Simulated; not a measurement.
The numbers below are computed, except where a source is named.
At3+, configuration [Hg] 6p2. Code: a radial shooting solver on a logarithmic mesh with Libxc functionals. Model: Dirac Kohn-Sham, BLYP, spin-unpolarised, spherical densities, finite nucleus; open shells fill j = l - 1/2 first; Fermi nuclear charge, rms radius 5.5391 fm.

Unscreened Slater integrals over Kohn-Sham orbitals (hartree). Large and small components are both included. Empty in this configuration: 6p3/2.

\begin{tabular}{lr}
integral & value \\ \hline
F0(6p1/2,6p1/2) & 0.42398 \\
F0(6p1/2,6s1/2) & 0.45005 \\
G1(6p1/2,6s1/2) & 0.30586 \\
F0(6p1/2,5d5/2) & 0.51021 \\
G3(6p1/2,5d5/2) & 0.068919 \\
F0(6p1/2,5d3/2) & 0.51275 \\
G1(6p1/2,5d3/2) & 0.073957 \\
F0(6p1/2,6p3/2) & 0.40175 \\
G2(6p1/2,6p3/2) & 0.21317 \\
F0(6s1/2,6s1/2) & 0.48353 \\
F0(6s1/2,5d5/2) & 0.56744 \\
G2(6s1/2,5d5/2) & 0.11657 \\
F0(6s1/2,5d3/2) & 0.57099 \\
G2(6s1/2,5d3/2) & 0.10620 \\
F0(6s1/2,6p3/2) & 0.42238 \\
G1(6s1/2,6p3/2) & 0.25480 \\
F0(5d5/2,5d5/2) & 0.79591 \\
F2(5d5/2,5d5/2) & 0.41952 \\
F4(5d5/2,5d5/2) & 0.28243 \\
F0(5d5/2,5d3/2) & 0.80838 \\
F2(5d5/2,5d3/2) & 0.42569 \\
G2(5d5/2,5d3/2) & 0.42484 \\
G4(5d5/2,5d3/2) & 0.28616 \\
F0(5d5/2,6p3/2) & 0.46813 \\
F2(5d5/2,6p3/2) & 0.15292 \\
G1(5d5/2,6p3/2) & 0.052082 \\
G3(5d5/2,6p3/2) & 0.047258 \\
F0(5d3/2,5d3/2) & 0.82159 \\
F2(5d3/2,5d3/2) & 0.43305 \\
F0(5d3/2,6p3/2) & 0.47013 \\
F2(5d3/2,6p3/2) & 0.14837 \\
G1(5d3/2,6p3/2) & 0.046566 \\
G3(5d3/2,6p3/2) & 0.043449 \\
F0(6p3/2,6p3/2) & 0.38372 \\
F2(6p3/2,6p3/2) & 0.21111 \\
\end{tabular}

Run time: the run behind this needed 0.2 s (wall time) on one thread (processor not recorded).
